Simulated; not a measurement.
`F[SiH](Cl)C(F)(F)F` + H₂O → `OC(F)(F)F` + `F[SiH2]Cl`  (formal hydrolysis of a C–Si bond)

Calculated with an electronic-structure code (gas phase, PBE0-D4/def2-TZVP geometries, no zero-point term in ΔE). CCSD(T)/CBS adds triple-zeta CCSD(T) − MP2 to the extrapolated MP2 energy (def2 sets, frozen cores). This one scheme is used for every species. DFT in def2-TZVPP. Each species was taken in one conformer, which may not be the lowest.

```
         level  ΔE (kcal/mol)
       r2SCANh           -5.5
MP2/def2-QZVPP           -2.6
```

Task: What does CCSD(T)/CBS give? (Estimate.)

Result: the program gave: -2.4 kcal/mol. The listed levels differ from it by -3.1, -0.2 kcal/mol.

Largest T1 diagnostic among the species: 0.012.

Leaving LDA and LC-ωPBE aside and taking each functional with its dispersion term where it has one, the values, not all of them listed here, spread over 6.0 kcal/mol, from PBE-QIDH to BLYP-D4. LDA lies −2.3 kcal/mol from PBE without D4. In def2-TZVPP, CCSD(T) changes the Hartree–Fock value by +6.7 kcal/mol (the triples alone add +0.7 kcal/mol) and MP2 changes it by +7.4 kcal/mol. From r2SCAN to r2SCAN0 (25 % exact exchange), in def2-TZVPP and without D4, ΔE moves by −1.7 kcal/mol.

CCSD(T)/CBS has its own doubt, a few kJ/mol and more with outer-core shells, so smaller differences from it don't rank the levels.

Wall-clock times of runs on species here (3 to 8 atoms): LC-wPBE/def2-TZVPP single point, 1.5 s on 2 threads; PBE0-D4/def2-TZVP vibrational analysis (4 runs), 0.8 s to 2.7 min each on 2 to 4 threads. The processor was AMD EPYC 7R13 (where recorded). Some hosts were shared, and the program was a development build.
